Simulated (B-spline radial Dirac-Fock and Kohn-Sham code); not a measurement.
Magnetic form factor of the 5f shell of Cm⁴⁺

System: the Cm⁴⁺ ion, [Rn] 5f6.

The computed values come from an atomic code on a B-spline grid: Dirac-Fock densities. ⟨j_K⟩ is the integral of the 5f radial density with the spherical Bessel function j_K(4πsr), s = sin θ/λ.

```
s (Å⁻¹)     ⟨j0⟩     ⟨j2⟩    ⟨j4⟩    ⟨j6⟩
      0   1.0000   0.0000  0.0000  0.0000
   0.05   0.9722   0.0110  0.0001  0.0000
    0.1   0.8938   0.0414  0.0008  0.0000
   0.15   0.7780   0.0837  0.0037  0.0001
    0.2   0.6419   0.1289  0.0099  0.0006
   0.25   0.5022   0.1689  0.0201  0.0017
    0.3   0.3718   0.1985  0.0336  0.0040
   0.35   0.2589   0.2153  0.0492  0.0077
    0.4   0.1671   0.2196  0.0651  0.0128
   0.45   0.0967   0.2133  0.0799  0.0191
    0.5   0.0456   0.1989  0.0924  0.0263
    0.6  -0.0100   0.1565  0.1081  0.0414
    0.7  -0.0246   0.1094  0.1111  0.0547
    0.8  -0.0187   0.0681  0.1038  0.0640
    0.9  -0.0054   0.0365  0.0901  0.0686
      1   0.0079   0.0152  0.0735  0.0689
    1.1   0.0181   0.0026  0.0566  0.0656
    1.2   0.0243  -0.0033  0.0412  0.0597
    1.4   0.0264  -0.0035  0.0177  0.0444
    1.6   0.0208   0.0025  0.0046  0.0289
```

Radial moments of the shell: ⟨r²⟩ = 1.531, ⟨r⁴⟩ = 4.314, ⟨r⁶⟩ = 20.71 in powers of bohr.
